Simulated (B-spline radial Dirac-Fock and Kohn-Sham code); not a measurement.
**Scattering functions of Ho¹²⁺**

System: holmium as Ho¹²⁺, configuration [Kr] 4d10 4f7 5s2.

Method: relativistic Hartree-Fock (Dirac-Fock) wave functions, averaged over the configuration. Computed with a radial finite-basis atomic code. f₀ is the Fourier transform of the spherical electron density, S the Waller-Hartree incoherent function, and s = sin θ/λ. The electron scattering factor follows from the Mott-Bethe formula f_e = 0.023934 Å⁻¹·(Z − f₀)/s².

```tsv
s (Å⁻¹)	f₀	S	f_e (Å)
0	55.000	0.000	–
0.08	54.365	0.651	47.250
0.1	54.015	0.999	31.079
0.11	53.813	1.197	26.085
0.13	53.356	1.634	19.322
0.16	52.550	2.379	13.510
0.19	51.611	3.204	10.203
0.23	50.180	4.382	7.610
0.27	48.585	5.598	6.046
0.32	46.423	7.116	4.809
0.38	43.688	8.886	3.864
0.46	39.992	11.143	3.055
0.54	36.431	13.306	2.509
0.64	32.366	15.894	2.024
0.77	27.883	19.012	1.579
0.91	24.081	22.027	1.240
1.09	20.533	25.496	0.936
1.29	17.872	28.936	0.707
1.54	15.605	32.572	0.519
1.83	13.533	35.844	0.382
2.18	11.250	38.778	0.281
2.59	8.918	41.370	0.207
3.08	6.916	43.761	0.152
```

f₀ starts at the number of electrons, 55, and has fallen to half at s ≈ 0.78 Å⁻¹. The sum of ⟨r²⟩ over the electrons is 13.62 bohr². For an ion f_e diverges as s goes to zero, because of the net charge.
